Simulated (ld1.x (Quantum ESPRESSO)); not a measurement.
## Pa (Z = 91) PAW: all-electron and pseudo phase curves

```json
{
  "Element": "Pa",
  "Generator": "ld1.x (Quantum ESPRESSO) 7.5",
  "Type": "PAW",
  "Functional": "PBE",
  "Relativity": "fully relativistic",
  "Frozen core": "[Xe] 4f14 5d10",
  "Valence charge": "13",
  "Reference configuration": "5f2 6s2 6p6 6d1 7s1.75 7p0.25",
  "Partial waves": "6s (bound): rcut 1.90, rcutus 2.25 bohr; 7s (bound): rcut 1.90, rcutus 2.25 bohr; 6p (bound): rcut 2.80, rcutus 3.30 bohr; 7p (bound): rcut 2.80, rcutus 3.30 bohr; 6d (bound): rcut 3.40, rcutus 3.85 bohr; 6d channel at 2.7 Ry: rcut 3.40, rcutus 3.85 bohr; 5f (bound): rcut 1.10, rcutus 1.45 bohr; 5f channel at 1.1 Ry: rcut 1.10, rcutus 1.45 bohr",
  "Local potential": "all-electron potential smoothed inside 2.80 bohr (lloc = -1)",
  "Core correction": "Bessel-smoothed model core inside 1.50 bohr",
  "Augmentation charge": "BESSEL, radius 0.95 bohr"
}
```

Open shells are filled in proportion to 2j + 1 (rel_dist='average').

The phase is arctan(r·u′/u) with u = r·R(r), unwrapped; energies in Ry, scanned from -5 to 5 Ry. A pole is an energy at which the radial function vanishes at the test radius. The pseudo phase is shifted by a multiple of π to meet the all-electron one at the reference energy, and phase errors are pseudo minus all-electron; the curves can meet again beyond the range given. Levels narrower than the energy grid can be missing from the lists of poles.

Task: For each channel, where are the poles, and over which energies does the pseudopotential scatter like the atom?

Result:

```tsv
channel	radius (bohr)	reference energy (Ry)	poles, all-electron	poles, pseudo	unbroken range about the reference energy with phases within 0.05 rad	phase error 1 Ry above the reference energy (rad)
s	4.19	-0.32	0.40, 4.05	0.40, 4.05	-0.6 to 2.0	-0.001
p1/2	4.19	-0.13	-2.10, 1.00, 4.82	-2.11, -0.86, 0.83, 4.88	-0.7 to 1.0	-0.042
p3/2	4.19	-0.09	-1.49, 1.40	-2.65, -1.49, 1.33	-2.6 to 2.3	-0.009
d3/2	4.19	-0.21	0.03, 2.72	0.03, 2.72	below 1.0	-0.016
d5/2	4.19	-0.18	0.11, 2.83	0.10, 2.83	below 1.1	-0.015
f5/2	4.19	-0.22	-0.19, 1.85	-0.19, 1.85	below 3.2	+0.000
f7/2	4.19	-0.17	-0.14, 1.89	-0.14, 1.89	below 3.2	-0.000
```

The ghost test of this file was not conclusive.

Phases in the p3/2 channel:

```json
{"E (Ry)": "-5.00", "all-electron": "1.459", "pseudo": "4.601"}
{"E (Ry)": "-4.48", "all-electron": "1.452", "pseudo": "4.594"}
{"E (Ry)": "-3.96", "all-electron": "1.444", "pseudo": "4.586"}
{"E (Ry)": "-3.44", "all-electron": "1.433", "pseudo": "4.575"}
{"E (Ry)": "-2.92", "all-electron": "1.419", "pseudo": "4.564"}
{"E (Ry)": "-2.40", "all-electron": "1.397", "pseudo": "1.393"}
{"E (Ry)": "-1.88", "all-electron": "1.355", "pseudo": "1.352"}
{"E (Ry)": "-1.36", "all-electron": "-1.733", "pseudo": "-1.734"}
{"E (Ry)": "-0.84", "all-electron": "-1.847", "pseudo": "-1.848"}
{"E (Ry)": "-0.32", "all-electron": "-2.055", "pseudo": "-2.055"}
{"E (Ry)": "0.20", "all-electron": "-3.470", "pseudo": "-3.476"}
{"E (Ry)": "0.72", "all-electron": "-4.508", "pseudo": "-4.516"}
{"E (Ry)": "1.24", "all-electron": "-4.682", "pseudo": "-4.693"}
{"E (Ry)": "1.76", "all-electron": "-4.771", "pseudo": "-4.789"}
{"E (Ry)": "2.28", "all-electron": "-4.863", "pseudo": "-4.907"}
{"E (Ry)": "2.80", "all-electron": "-5.079", "pseudo": "-5.315"}
{"E (Ry)": "3.32", "all-electron": "-6.827", "pseudo": "-7.324"}
{"E (Ry)": "3.84", "all-electron": "-7.627", "pseudo": "-7.674"}
{"E (Ry)": "4.36", "all-electron": "-7.756", "pseudo": "-7.766"}
{"E (Ry)": "4.88", "all-electron": "-7.813", "pseudo": "-7.812"}
```

The run behind this took 2.7 s of wall time on one thread (processor not recorded).
